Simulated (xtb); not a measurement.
The aim was a calculation of C₄H₅ (SMILES [CH2]C#CC), doublet, geometry from GFN2-xTB with GFN2-xTB with ALPB(water) in xtb 6.7.1.

The xtb input:
```
$ xtb mol.xyz --gfn 2 --chrg 0 --uhf 1 --alpb water --json

# file mol.xyz
8

C    -0.01669866   -0.14473260    2.05451619
C    -0.00572650   -0.05021694    0.70569704
C     0.00420741    0.03413279   -0.51310411
C     0.01585773    0.13725248   -1.95067878
H     0.90273351   -0.16585290    2.61141141
H    -0.00059800    1.18728795   -2.25276024
H     0.91722312   -0.32377874   -2.35724285
H    -0.86013765   -0.35645090   -2.37399048
```

What the program printed (banner, timings and long lists left out):

```
   ID    Z sym.   atoms
    1    6 C      1-4
    2    1 H      5-8

           -------------------------------------------------
          |                Calculation Setup                |
           -------------------------------------------------

           -------------------------------------------------
          |                 G F N 2 - x T B                 |
           -------------------------------------------------

      * Solvation model:               ALPB
        Solvent                        water
        Parameter file                 internal GFN2-xTB/ALPB
        Dielectric constant                8.0200E+01
        Reference state                gsolv [1 M gas/solution]
        Free energy shift                  1.0808E-03 Eh       6.7819E-01 kcal/mol
        Temperature                        2.9815E+02 K
        Density                            1.0000E+00 kg/L
        Solvent mass                       1.8000E+01 g/mol
        Interaction kernel             P16
        Born radius scaling (c1)           1.4744E+00
        Born radii integrator          GBOBC
        Born offset                        0.0000E+00 a0       0.0000E+00 AA
        H-bond correction              true
        Ion screening                  false
        Surface tension                    1.0000E-05 Eh       1.5569E+01 dyn/cm
        Grid points                               230 per atom

          ...................................................
          :                      SETUP                      :
          :.................................................:
          :  # basis functions                  20          :
          :  # atomic orbitals                  20          :
          :  # shells                           12          :
          :  # electrons                        20          :
          :  max. iterations                   250          :
          :  Hamiltonian                  GFN2-xTB          :
          :  restarted?                      false          :
          :  GBSA solvation                   true          :
          :  PC potential                    false          :
          :  electronic temp.          300.0000000     K    :
          :  accuracy                    1.0000000          :
          :  -> integral cutoff          0.2500000E+02      :
          :  -> integral neglect         0.1000000E-07      :
          :  -> SCF convergence          0.1000000E-05 Eh   :
[...]
         :: total energy             -10.402906748921 Eh    ::
[...]

     #   Z          covCN         q      C6AA      α(0)
     1   6 C        1.908    -0.162    35.738     9.655
     2   6 C        1.962    -0.029    31.851     9.114
     3   6 C        1.961    -0.018    31.544     9.070
     4   6 C        3.753    -0.113    22.729     6.799
     5   1 H        0.926     0.047     2.356     2.400
     6   1 H        0.924     0.112     1.680     2.027
     7   1 H        0.924     0.083     1.953     2.185
     8   1 H        0.924     0.081     1.970     2.195

 Mol. C6AA /au·bohr⁶  :        762.426931
 Mol. C8AA /au·bohr⁸  :      18987.343274
 Mol. α(0) /au        :         43.444325

Wiberg/Mayer (AO) data.
largest (>0.10) Wiberg bond orders for each atom

 ---------------------------------------------------------------------------
     #   Z sym  total        # sym  WBO       # sym  WBO       # sym  WBO
 ---------------------------------------------------------------------------
     1   6 C    2.911 --     2 C    1.563     5 H    0.947     3 C    0.328
     2   6 C    3.976 --     3 C    2.321     1 C    1.563
     3   6 C    3.840 --     2 C    2.321     4 C    1.114     1 C    0.328
     4   6 C    3.992 --     3 C    1.114     8 H    0.953     7 H    0.952
                             6 H    0.920
     5   1 H    0.998 --     1 C    0.947
     6   1 H    0.987 --     4 C    0.920
     7   1 H    0.993 --     4 C    0.952
     8   1 H    0.993 --     4 C    0.953
 ---------------------------------------------------------------------------

Topologies differ in total number of bonds
Writing topology from bond orders to xtbtopo.mol

molecular dipole:
                 x           y           z       tot (Debye)
 q only:        0.094       0.148      -1.208
   full:        0.438       0.173      -1.463       3.907
molecular quadrupole (traceless):
                xx          xy          yy          xz          yz          zz
 q only:       -0.904      -0.040      -0.879       0.573      -0.581       1.783
  q+dip:       -1.248      -0.217      -1.887       3.294      -0.770       3.135
   full:       -1.178      -0.266       0.578       3.331      -0.385       0.600

           -------------------------------------------------
          | TOTAL ENERGY              -10.402906748921 Eh   |
          | GRADIENT NORM               0.059801734337 Eh/α |
          | HOMO-LUMO GAP               0.535820075578 eV   |
           -------------------------------------------------

normal termination of xtb
```

Why isn't this the intended calculation, and what should change?

The line of atom 5 (H) was lost. The run ends without an error, but with the wrong result: -10.40291 Eh against -10.98157 Eh for the correct input (363.1 kcal/mol). Signs: gap 0.54 eV in place of 4.37 eV; gradient norm 0.060 Eh/bohr in place of 0.003 Eh/bohr. Mend: put the missing hydrogen line back.
```diff
 # file mol.xyz
-8
+9
+H     -0.94506085    -0.19981979     2.59400011
```
